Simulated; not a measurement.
Reaction (isomerisation): `[CH2][SiH2]OC`• → `CC[SiH]O`•

Isolated molecules relaxed with PBE0-D4/def2-TZVP; ΔE leaves out vibrations. CBS: MP2 limit from def2 TZ/QZ plus the TZ coupled-cluster correction, frozen cores. DFT in def2-TZVPP. No spin–orbit coupling; open shells (•) take unrestricted orbitals. One conformer a species, not always the lowest.

| level | ΔE (kcal/mol) |
| --- | --- |
| BHLYP-D4 | -16.7 |
| r2SCAN0 | -19.7 |
| HF/def2-SVP | -9.5 |
| MP2/CBS(def2) | -24.2 |

What does CCSD(T)/CBS give? (An estimate is asked.)

Computed: -20.8 kcal/mol. The listed levels differ from it by 4.1, 1.1, 11.3, -3.4 kcal/mol.

What do rigid-rotor, harmonic-oscillator terms from PBE0-D4/def2-TZVP frequencies (298.15 K, 1 bar) make of the CCSD(T)/CBS value? (An estimate is asked.)

The calculation gave: ΔZPE = +3.2 kcal/mol, ΔH = -18.1 kcal/mol, ΔS = -21 J/(mol·K), ΔG = -16.5 kcal/mol. Open shells count their whole term as degenerate. Modes under 50 cm⁻¹ make the entropy rough.

Largest T1 diagnostic among the species: 0.012.

Leaving LDA and LC-ωPBE aside and taking each functional with its dispersion term where it has one, the values, not all of them listed here, spread over 7.7 kcal/mol, from PBE-D4 to BHLYP-D4. LDA lies −4.1 kcal/mol from PBE without D4. At CCSD(T), def2-SVP lies +1.4 kcal/mol from the extrapolated value and def2-TZVPP +0.6 kcal/mol. From BLYP to BHLYP (50 % exact exchange), in def2-TZVPP and without D4, ΔE moves by +3.4 kcal/mol.

CCSD(T)/CBS has its own doubt, a few kJ/mol and more with outer-core shells, so smaller differences from it don't rank the levels.

Wall times of runs on species here (11 atoms): PBE-D4/def2-TZVPP single point (2 runs), 1.5 to 1.6 s each; LC-wPBE/def2-TZVPP single point, 1.7 s; BHLYP-D4/def2-TZVPP single point (2 runs), 2.3 to 2.5 s each; CCSD(T)/def2-SVP single point (2 runs), 4.2 to 4.5 s each; PBE0-D4/def2-TZVP vibrational analysis (2 runs), 61 to 68 s each; CCSD(T)/def2-TZVPP single point (2 runs), 3.3 to 4.8 min each. They ran on 4 threads of Intel Xeon 6985P-C (where recorded). Some hosts were shared, and the program was a development build.
